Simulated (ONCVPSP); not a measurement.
Pseudopotential generation for americium: ONCV, PBE, scalar-relativistic.

ONCVPSP 4.0.1 input, shortened (lines: element, Z, core and valence counts, functional; n l f; lmax; l rc ep ncon nbas qcut; lloc lpopt rc5 dvloc0; l nproj debl; icmod fcfact rcfact), PBE, scalar-relativistic:

```
  Am 95.00   13    5        4      upf
    1    0    2.00
    2    0    2.00
    2    1    6.00
    3    0    2.00
    3    1    6.00
    3    2   10.00
    4    0    2.00
    4    1    6.00
    4    2   10.00
    4    3   14.00
    5    0    2.00
    5    1    6.00
    5    2   10.00
    5    3    6.50
    6    0    2.00
    6    1    6.00
    6    2    0.50
    7    0    2.00
    3
    0    2.25    0.00    4    8    6.20
    1    1.65    0.00    3    6    4.10
    2    2.85    0.00    4    9    4.00
    3    1.55    0.00    5    9    9.90
    4    2    1.30    6.00
    0    2    2.80
    1    2    3.00
    2    2    3.60
    3    2    0.60
    2    0.65    0.80
```

All-electron outer shells of the reference configuration (PBE, scalar-relativistic, ld1.x):

```json
{"shell": "5d", "level (eV)": "-113.37", "outermost node (bohr)": "0.41", "outermost maximum (bohr)": "0.75"}
{"shell": "6s", "level (eV)": "-52.44", "outermost node (bohr)": "0.73", "outermost maximum (bohr)": "1.26"}
{"shell": "6p", "level (eV)": "-24.12", "outermost node (bohr)": "0.83", "outermost maximum (bohr)": "1.52"}
{"shell": "5f", "level (eV)": "-4.24", "outermost node (bohr)": "0.41", "outermost maximum (bohr)": "0.95"}
{"shell": "7s", "level (eV)": "-4.19", "outermost node (bohr)": "1.65", "outermost maximum (bohr)": "3.35"}
{"shell": "6d", "level (eV)": "-1.65", "outermost node (bohr)": "1.00", "outermost maximum (bohr)": "2.36"}
```

Problem. Estimate the cutoffs (Ha) at which the residual kinetic energy of the hardest occupied pseudo-wave falls to 1 and 0.1 mHa per electron.

Solution. 45 Ha and 79 Ha.

Problem. What does a ghost test show?

Solution. No bound ghost flagged; no localised positive-energy state flagged.

Problem. Which valence shell sets the plane-wave cutoff?

Solution. 5f: 45 Ha for 1 mHa per electron, against 37 Ha for 6p.

Problem. Tests: 5f7 6s2 6p6 6d0 7s2; 5f7 6s2 6p6 6d0 7s1; 5f7 6s2 6p6 6d0 7s0; 5f7 6s2 6p6 6d1 7s1. Which has the largest error in its energy relative to the reference configuration, and how large is it?

Solution. 5f7 6s2 6p6 6d0 7s0, with -35 meV (all-electron minus pseudo) on +17.26 eV.

Cost: the ONCVPSP run behind this needed 6.9 s of wall time on one thread (processor not recorded).
